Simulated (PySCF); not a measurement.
A GIAO shielding run with PySCF (density fitting, non-relativistic, gas phase) on SMILES CC(C)(C)P(C(C)(C)C)C(C)(C)C, C$_{12}$H$_{27}$P:

```
$ OMP_NUM_THREADS=1 python probes_run.py task.json out

{"job": {"kind": "nmr", "xc": "HF", "basis": "pcSseg-1", "pop": false}, "charge": 0, "multiplicity": 1}
C      0.633177    -2.481633    -0.371389
C     -0.489474    -1.439093    -0.319535
C     -1.194676    -1.415847    -1.676136
C     -1.461915    -1.943641     0.759287
P      0.235142     0.220119     0.332936
C     -1.040815     1.602251    -0.078289
C     -0.680759     2.803734     0.811089
C     -1.142630     2.057866    -1.534165
C     -2.429340     1.152966     0.391258
C      1.824248     0.589563    -0.689245
C      1.782568     0.308922    -2.191902
C      2.956054    -0.229246    -0.046319
C      2.214376     2.057049    -0.476792
H      0.183560    -3.476268    -0.530022
H      1.339645    -2.312404    -1.193983
H      1.197113    -2.521743     0.572835
H     -2.095064    -0.787532    -1.670901
H     -1.518110    -2.438343    -1.939155
H     -0.539714    -1.061005    -2.482812
H     -1.790168    -2.964889     0.500218
H     -2.362157    -1.327329     0.858534
H     -0.970133    -1.983921     1.742823
H     -1.474097     3.566320     0.727734
H      0.263394     3.283753     0.532080
H     -0.607636     2.503328     1.867224
H     -0.209260     2.505508    -1.900323
H     -1.412959     1.237539    -2.212068
H     -1.926118     2.831044    -1.622280
H     -2.861463     0.361267    -0.233924
H     -2.414257     0.806286     1.435712
H     -3.114642     2.015740     0.339216
H      1.631243    -0.755374    -2.416176
H      2.747009     0.598286    -2.645302
H      0.995413     0.877748    -2.703852
H      3.002158    -0.053137     1.039002
H      2.858448    -1.308112    -0.208530
H      3.920379     0.081869    -0.483354
H      2.233205     2.323451     0.590902
H      1.552841     2.758940    -1.000530
H      3.231826     2.212425    -0.873632
```

Hardware: 1 thread of an Arm Neoverse V1, shared host.

Q: How large is the calculation?

A: 114 electrons, 363 basis functions and 1895 auxiliary functions.

Q: How long does it take, and how much memory does it need?

A: 110 s of wall time, with 10 SCF cycles and 7 response iterations; peak memory 2.3 GiB. Times on a shared host scatter by some tens of per cent.

Q: And these other runs on the same molecule and hardware: GIAO shielding at PBE0/pcSseg-1?

A: PBE0/pcSseg-1: 363 functions, 3.5 min.
